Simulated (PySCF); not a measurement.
**MP2, SCS-MP2 and SOS-MP2 from spin components**

System: C₅H₁₅O₂Si (SMILES CCO[SiH](C)[OH+]CC), charge +1, singlet, geometry from GFN2-xTB. Level: MP2/STO-3G run with PySCF. Sums are taken with unrounded values, so a last digit can differ.

PySCF was given this input:
```python
from pyscf import gto, scf, mp

mol = gto.Mole()
mol.atom = '''
    C     2.94369932    1.91177469    0.71550495
    C     2.64124402    0.60970739   -0.00095751
    O     1.23034019    0.45642314   -0.11564129
    Si    0.26214938   -0.71284220   -0.59849238
    C     0.14484599   -2.26186060    0.46752199
    O    -1.19706517    0.23157620   -0.16869727
    C    -2.57050323   -0.06891096   -0.48509897
    C    -3.48893689    0.46102128    0.59570044
    H     4.01886965    2.03260516    0.80233655
    H     2.54227533    2.75459528    0.15936291
    H     2.51145476    1.90704963    1.71253350
    H     3.06763268    0.60847316   -1.00682324
    H     3.04307334   -0.24286950    0.55099586
    H     0.16235563   -0.85531801   -2.04114479
    H    -0.73270441   -2.86366227    0.24628526
    H     0.11483817   -2.01364593    1.52946283
    H     1.00638691   -2.90789398    0.31757368
    H    -1.07031623    1.16675901    0.05768486
    H    -2.81443888    0.36276476   -1.45966455
    H    -2.62611340   -1.15430626   -0.55532193
    H    -4.51458084    0.19196662    0.36207418
    H    -3.43148187    1.54550862    0.65987693
    H    -3.23563725    0.03337901    1.56234442
'''
mol.basis = 'sto-3g'
mol.charge = 1
mol.verbose = 3
mol.build()

mf = scf.RHF(mol)
mf.kernel()

pt = mp.MP2(mf)
pt.kernel()
print('E(MP2) = %.10f' % pt.e_tot)
```

It gave an SCF energy of -628.996097 Eh, a same-spin correlation energy of -0.045592 Eh and an opposite-spin one of -0.327535 Eh.

Task: Work out the MP2, SCS-MP2 (6/5 and 1/3) and SOS-MP2 (1.3 and 0) correlation and total energies.

Result: MP2: -0.327535 + (-0.045592) = -0.373127 Eh, total -629.369223 Eh, as the program printed. SCS-MP2: 1.2 × (-0.327535) + (-0.045592)/3 = -0.408239 Eh, total -629.404336 Eh. SOS-MP2: 1.3 × (-0.327535) = -0.425795 Eh, total -629.421892 Eh. Opposite spins carry 88 % of the MP2 correlation; same-spin pairs are already kept apart by exchange.
